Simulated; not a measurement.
Reactions of CH₉BSSi₂ (`B[SiH2]CS[SiH3]`).

Calculated with an electronic-structure code (gas phase, PBE0-D4/def2-TZVP geometries, no zero-point term in ΔE). CCSD(T)/CBS is the MP2 limit (def2-TZVPP, def2-QZVPP) plus CCSD(T) − MP2 in def2-TZVPP, frozen cores. This one scheme is used for every species, atoms too. For atomizations the MP2-based limit and the directly extrapolated one differ by several kJ/mol either way, and by 10 to 25 for some Ge, Se and Sn compounds, so smaller differences from it don't rank the levels. No spin–orbit coupling; open shells (•) take unrestricted orbitals. Spin–orbit coupling would lower the free atoms: a little for B, C, S, Si. def2 core potentials past Kr. Bonds to Br, Te are less sure, by a few kJ/mol each and by 10 to 20 or more in all where they break to atoms, as the def2 sets lack core-valence functions. Scalar relativity is left out up to krypton. One conformer a species, not always the lowest.

(1) Order these by ΔE at CCSD(T)/CBS, lowest first. (An estimate is asked.)
A. `B[SiH2]CS[SiH3]` + `F[SiH2]O[SiH2]Cl` → `B[SiH2]O[SiH2]F` + `[SiH3]SC[SiH2]Cl`
B. `B[SiH2]CS[SiH3]` + NH₃ → `B[SiH2]N` + `CS[SiH3]`
C. `B[SiH2]CS[SiH3]` → B• + C• + 9 H• + S• + 2 Si•
D. `B[SiH2]CS[SiH3]` + `O=C[TeH]` → `O=C[Te][SiH3]` + `B[SiH2]CS`
E. `B[SiH2]CS[SiH3]` + `CCO` → `B[SiH2]OCC` + `CS[SiH3]`
F. `B[SiH2]CS[SiH3]` + HBr → `B[SiH2]CBr` + `[SiH3]S`
G. `B[SiH2]CS[SiH3]` + `CO[SiH2]F` → `B[SiH2]O[SiH2]F` + `CCS[SiH3]`
H. `B[SiH2]CS[SiH3]` → `B[SiH](S)[SiH2]C`

Largest T1 diagnostic: 0.016, for `O=C[TeH]`.

## Answers

(1) G (-1.76 eV), E (-0.97 eV), H (-0.75 eV), B (-0.49 eV), D (-0.07 eV), F (+0.02 eV), A (+0.11 eV), C (+46.40 eV).

Wall-clock times of runs on species here (2 to 14 atoms): PBE0-D4/def2-TZVPP single point (18 runs), 0.46 to 7.5 s each on 2 to 4 threads; CCSD(T)/def2-TZVPP single point (18 runs), 0.89 s to 19 min each on 2 to 4 threads, plus one NVIDIA H100 GPU for one of the runs. They ran on various AMD EPYC, Arm Neoverse and Intel Xeon processors (where recorded). Some hosts and some GPUs were shared, so the times are rough. The program was a development build.
